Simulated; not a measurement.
Reaction (formal exchange of groups at a C–O bond): `OCCO` + `BC` → `CBCCO` + H₂O

Program: an electronic-structure code. Geometries: PBE0-D4/def2-TZVP. ΔE: electronic, gas phase. CCSD(T)/CBS is the MP2 limit (def2-TZVPP, def2-QZVPP) plus CCSD(T) − MP2 in def2-TZVPP, frozen cores. This one scheme is used for every species. DFT in def2-TZVPP. B3LYP here is the variant with VWN-RPA as its local correlation; programs differ in this. Each species was taken in one conformer, which may not be the lowest.

```json
{"level": "PBE-D4", "ΔE (kJ/mol)": "-84.8", "difference from CCSD(T)/CBS": "4.4"}
{"level": "r2SCAN-D4", "ΔE (kJ/mol)": "-84.2", "difference from CCSD(T)/CBS": "5.0"}
{"level": "PBE0-D4", "ΔE (kJ/mol)": "-86.0", "difference from CCSD(T)/CBS": "3.2"}
{"level": "ωB97X-V", "ΔE (kJ/mol)": "-78.0", "difference from CCSD(T)/CBS": "11.2"}
{"level": "B2PLYP", "ΔE (kJ/mol)": "-79.1", "difference from CCSD(T)/CBS": "10.1"}
{"level": "r2SCAN", "ΔE (kJ/mol)": "-82.9", "difference from CCSD(T)/CBS": "6.3"}
{"level": "B3LYP", "ΔE (kJ/mol)": "-74.5", "difference from CCSD(T)/CBS": "14.7"}
{"level": "SCS-MP2/def2-TZVPP", "ΔE (kJ/mol)": "-81.5", "difference from CCSD(T)/CBS": "7.7"}
{"level": "SCS-MP2/def2-QZVPP", "ΔE (kJ/mol)": "-85.2", "difference from CCSD(T)/CBS": "4.0"}
{"level": "MP2/CBS(def2)", "ΔE (kJ/mol)": "-95.9", "difference from CCSD(T)/CBS": "-6.7"}
{"level": "CCSD(T)/CBS", "ΔE (kJ/mol)": "-89.2", "difference from CCSD(T)/CBS": "0"}
```

Largest T1 diagnostic among the species: 0.010.

In def2-TZVPP, CCSD(T) changes the Hartree–Fock value by −18.4 kJ/mol (the triples alone add −1.4 kJ/mol) and MP2 changes it by −25.1 kJ/mol. The D4 term adds −5.5 kJ/mol with B3LYP and −3.4 kJ/mol with PBE0; it sums over pairs of atoms, weighted by their polarisabilities, and B3LYP, whose exchange is more repulsive, gets the larger term.

CCSD(T)/CBS has its own doubt, a few kJ/mol and more with outer-core shells, so smaller differences from it don't rank the levels.

Wall-clock times of runs on species here (3 to 14 atoms): PBE0-D4/def2-TZVPP single point (4 runs), 0.2 to 2.9 s each on 2 to 4 threads; wB97X-V/def2-TZVPP single point (4 runs), 0.5 to 7 s each on 2 to 4 threads; CCSD(T)/def2-TZVPP single point (4 runs), 0.3 s to 2.4 min each on 2 to 4 threads, plus one NVIDIA H100 GPU for one of the runs; PBE0-D4/def2-TZVP vibrational analysis (3 runs), 0.8 s to 3.1 min each on 2 to 4 threads. They ran on AMD EPYC 7R13 or virtual AMD Turin (where recorded). Some hosts and some GPUs were shared, and the program was a development build.
